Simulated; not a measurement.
Species: Br+. Configuration: [Ar] 3d10 4s2 4p4 (the NIST ground configuration).

All-electron calculation, scalar-relativistic Kohn-Sham, exchange-only B88, spin-unpolarised, spherical densities, point nucleus. Program: a radial shooting solver on a logarithmic mesh with Libxc functionals.

Energy parts (eV):
part                   energy
total              -70878.315
kinetic             72454.531
electron-nucleus  -170616.658
Hartree             29746.877
exchange            -2463.066

Orbitals (lengths in bohr, moments of r in powers of bohr):
\begin{tabular}{lrrr}
orbital & occ. & eigenvalue (eV) & <1/r> \\ \hline
1s & 2 & -13331.52 & 35.66 \\
2s & 2 & -1743.508 & 7.897 \\
2p & 6 & -1539.235 & 7.730 \\
3s & 2 & -247.8129 & 2.593 \\
3p & 6 & -183.3389 & 2.441 \\
3d & 10 & -76.6599 & 2.153 \\
4s & 2 & -29.3570 & 0.8129 \\
4p & 4 & -16.4672 & 0.6661 \\
\end{tabular}

The highest occupied level is 4p at -16.467 eV. Summed over all electrons, <r^2> = 31.80 bohr^2, which gives a Langevin (diamagnetic) susceptibility term of -25.2 x 10^-6 cm^3/mol. For comparison, the ionisation energy in NIST's Atomic Spectra Database is 21.591 eV (measured). In exact Kohn-Sham theory the highest level is minus the ionisation energy, but local and semilocal functionals leave it too shallow, through self-interaction and a potential that decays too fast; potentials with the right tail come closer.

Beside tabulated values, note that spin-unpolarised runs miss the spin-polarisation part of the exchange energy of open shells.

Run time: the calculation behind this took 0.14 s (wall time) on one thread (processor not recorded).
